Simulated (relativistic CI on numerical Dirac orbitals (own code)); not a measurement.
**Inner-shell lines of Md LXXIII**

Method of calculation: Dirac-Coulomb-Breit CI, KLI orbitals optimised for each configuration, model QED, unscaled Slater integrals (own radial code, finite nucleus).

Configuration list (outside the closed core [Ne] 3s2 3d10): 3p⁶4s, 3p⁵4s², 3p⁵4s4d, 3p⁵4s5s, 3p⁵4p5s, 3p⁶4p, 3p⁵4p4d. Levels of other configurations are missing.

The table holds the strongest lines. The upper levels have an inner-shell vacancy. Auger decay, open to those above the ionisation limit, is not computed, and radiative decays to configurations outside the model are missing too. Absolute energies can be off by a few tenths of a per cent, so close lines can change order. LS names give the leading component, which can be well under half, for lower levels too. Brackets number the levels in order of energy.

```tsv
E (eV)	Upper	Lower	A (s⁻¹)	gA (s⁻¹)
4150.5	3p⁵4s² ²P°3/2 [4]	3p⁶4s ²S1/2 [1]	9.44e+13	3.78e+14
5084.0	3p⁵4p4d ⁴D3/2 [21]	3p⁶4p ²P°1/2 [2]	4.13e+13	1.65e+14
5097.9	3p⁵4s4d ⁴P°3/2 [6]	3p⁶4s ²S1/2 [1]	3.27e+13	1.31e+14
5100.6	3p⁵4p4d ⁴D5/2 [39]	3p⁶4p ²P°3/2 [3]	2.04e+13	1.23e+14
5104.2	3p⁵4p4d ²F5/2 [40]	3p⁶4p ²P°3/2 [3]	1.58e+13	9.46e+13
5104.7	3p⁵4p4d ²D3/2 [41]	3p⁶4p ²P°3/2 [3]	4.17e+13	1.67e+14
5105.5	3p⁵4s4d ²P°1/2 [9]	3p⁶4s ²S1/2 [1]	5.89e+13	1.18e+14
5140.8	3p⁵4p4d ²D3/2 [47]	3p⁶4p ²P°3/2 [3]	2.79e+13	1.11e+14
5199.6	3p⁵4p4d ²D5/2 [50]	3p⁶4p ²P°3/2 [3]	2.07e+14	1.24e+15
5207.2	3p⁵4p4d ²P3/2 [52]	3p⁶4p ²P°3/2 [3]	1.70e+14	6.79e+14
5208.3	3p⁵4p4d ²P1/2 [30]	3p⁶4p ²P°1/2 [2]	5.40e+14	1.08e+15
5208.7	3p⁵4s4d ²P°3/2 [14]	3p⁶4s ²S1/2 [1]	5.23e+14	2.09e+15
5210.6	3p⁵4p4d ²D3/2 [32]	3p⁶4p ²P°1/2 [2]	5.24e+14	2.10e+15
5211.0	3p⁵4p4d ²D5/2 [54]	3p⁶4p ²P°3/2 [3]	3.01e+14	1.80e+15
5211.4	3p⁵4p4d ²P1/2 [55]	3p⁶4p ²P°3/2 [3]	3.29e+14	6.59e+14
5215.4	3p⁵4s4d ²P°1/2 [16]	3p⁶4s ²S1/2 [1]	5.22e+14	1.04e+15
5223.3	3p⁵4p4d ²P3/2 [57]	3p⁶4p ²P°3/2 [3]	3.46e+14	1.38e+15
5228.3	3p⁵4p4d ²S1/2 [59]	3p⁶4p ²P°3/2 [3]	2.19e+14	4.37e+14
5233.0	3p⁵4p4d ²D5/2 [60]	3p⁶4p ²P°3/2 [3]	3.70e+13	2.22e+14
5675.0	3p⁵4s² ²P°1/2 [35]	3p⁶4s ²S1/2 [1]	4.71e+13	9.42e+13
6555.7	3p⁵4s5s ²P°3/2 [64]	3p⁶4s ²S1/2 [1]	4.03e+13	1.61e+14
6556.3	3p⁵4p5s ²P1/2 [75]	3p⁶4p ²P°1/2 [2]	5.22e+13	1.04e+14
6557.3	3p⁵4p5s ²D3/2 [76]	3p⁶4p ²P°1/2 [2]	5.08e+13	2.03e+14
6559.0	3p⁵4s5s ²P°1/2 [65]	3p⁶4s ²S1/2 [1]	5.09e+13	1.02e+14
6562.5	3p⁵4p5s ²D5/2 [90]	3p⁶4p ²P°3/2 [3]	4.80e+13	2.88e+14
6570.4	3p⁵4p5s ²P3/2 [92]	3p⁶4p ²P°3/2 [3]	3.65e+13	1.46e+14
6620.3	3p⁵4p4d ²D3/2 [80]	3p⁶4p ²P°1/2 [2]	1.90e+14	7.62e+14
6626.5	3p⁵4p4d ⁴D3/2 [95]	3p⁶4p ²P°3/2 [3]	8.31e+13	3.32e+14
6626.6	3p⁵4s4d ⁴D°1/2 [68]	3p⁶4s ²S1/2 [1]	2.03e+14	4.05e+14
6631.9	3p⁵4s4d ²P°3/2 [70]	3p⁶4s ²S1/2 [1]	1.99e+14	7.97e+14
6634.3	3p⁵4p4d ⁴D3/2 [98]	3p⁶4p ²P°3/2 [3]	1.18e+14	4.74e+14
6635.7	3p⁵4p4d ²D5/2 [99]	3p⁶4p ²P°3/2 [3]	1.93e+14	1.16e+15
6636.1	3p⁵4p4d ⁴P1/2 [100]	3p⁶4p ²P°3/2 [3]	2.01e+14	4.01e+14
6637.8	3p⁵4p4d ²P1/2 [81]	3p⁶4p ²P°1/2 [2]	2.03e+14	4.07e+14
8089.0	3p⁵4p5s ²D5/2 [116]	3p⁶4p ²P°3/2 [3]	1.55e+13	9.28e+13
```

Cost: the calculation behind this took 0.25 s (wall time) on one thread (processor not recorded).
